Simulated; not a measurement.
The cobalt ion Co3+, 24 electrons, occupied as [Ar] 3d6 (the NIST ground configuration). All-electron calculation, non-relativistic Kohn-Sham, PBEsol, spin-polarised, spherical densities, point nucleus; open shells are filled with parallel spins first. Program: a radial shooting solver on a logarithmic mesh with Libxc functionals.

Radial electron density D(r) = 4 pi r^2 rho(r):

r (bohr),D(r) (e/bohr),spin D(r)
0.002422,0.8634,-0.0000646
0.003154,1.407,-0.000105
0.004074,2.234,-0.000167
0.005305,3.545,-0.000265
0.006908,5.513,-0.000411
0.008995,8.353,-0.000623
0.01171,12.24,-0.000911
0.01513,17.00,-0.00126
0.0197,22.57,-0.00168
0.02565,27.92,-0.00208
0.0334,31.60,-0.00239
0.04349,32.23,-0.00249
0.05618,29.81,-0.00201
0.07316,26.37,0.000974
0.09526,25.86,0.0145
0.124,30.24,0.0640
0.1602,35.60,0.204
0.2086,35.01,0.552
0.2717,26.00,1.24
0.3538,16.45,2.30
0.4606,14.84,3.49
0.595,17.87,4.22
0.7748,17.02,4.00
1.009,10.94,2.93
1.314,4.808,1.63
1.711,1.496,0.655
2.21,0.3521,0.182
2.877,0.05283,0.0283
3.747,0.004198,0.00207
4.879,0.0001334,0.0000537

D(r) has 3 maxima, at r = 0.0402, 0.181, 0.660 bohr, and minima at 0.0865, 0.422 bohr, inside which lie 2.12, 10.75 electrons.

Cost: the run behind this took 0.18 s (wall time) on one thread (processor not recorded).
